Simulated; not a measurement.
Input (PBE0/def2-TZVP):

Input:
```yaml
crystal:
  periodic: [false, false, false]
  atoms:
    - {symbol: C, position_ang: [2.95821207, -0.82848518, 0.16305820]}
    - {symbol: C, position_ang: [1.89621673, 0.18012418, -0.07580674]}
    - {symbol: C, position_ang: [0.47106743, -0.41438914, -0.04676471]}
    - {symbol: C, position_ang: [-0.60981536, 0.64497394, -0.29379779]}
    - {symbol: C, position_ang: [-1.98906389, 0.06491962, -0.31499527]}
    - {symbol: C, position_ang: [-2.96119200, 0.36944731, 0.53523753]}
    - {symbol: H, position_ang: [3.33398611, -1.44033652, -0.64613452]}
    - {symbol: H, position_ang: [3.27242282, -1.07881671, 1.16731728]}
    - {symbol: H, position_ang: [2.04333979, 0.66034705, -1.04919279]}
    - {symbol: H, position_ang: [1.95087531, 0.97180129, 0.67845260]}
    - {symbol: H, position_ang: [0.29569316, -0.89362524, 0.91968664]}
    - {symbol: H, position_ang: [0.39482370, -1.20201076, -0.80203955]}
    - {symbol: H, position_ang: [-0.54740138, 1.42114567, 0.47419730]}
    - {symbol: H, position_ang: [-0.40566772, 1.13347101, -1.25402949]}
    - {symbol: H, position_ang: [-2.17875155, -0.67621602, -1.08826671]}
    - {symbol: H, position_ang: [-2.81487040, 1.09991105, 1.32341639]}
    - {symbol: H, position_ang: [-3.93699981, -0.09521523, 0.47500530]}
basis:
  gaussian:
    orbitals: def2-TZVP
hamiltonian:
  xc: {name: PBE0}
magnetization: {spin_polarized: true, initial_magnetization: 1}
```

Output:

```
Functional definition: PBE0
integrals: 0.18 GiB planned
1564 factors; their error is unknown
0.34 GiB of the device are held for the grids
1.38 GiB of device memory are held for the factors and their scratch space
mean field: 1.71 GiB planned
mean field evaluation 1: about -6381.6765 eV, gradient 4.9e1 eV
mean field evaluation 2: about -6378.6217 eV, gradient 5.4e1 eV
mean field evaluation 4: about -6393.5856 eV, gradient 4.1e0 eV
mean field evaluation 8: about -6393.6716 eV, gradient 6.9e-2 eV
mean field evaluation 16: about -6393.6430 eV, gradient 4.3e-4 eV
mean field -6393.64300887 eV, -234.9620468091 hartree, gradient 8.2e-5 eV, S^2 0.755006; 0 other end points of the search recorded, 0 dependent functions left out
reference -6393.64304661 eV, -234.9620481959 hartree; 24, 23 occupied and 228, 229 virtual orbitals, 1564 factors
Total energy: -6393.64304661 eV, -234.9620481959 hartree
```

It need not be the lowest isomer of its formula.
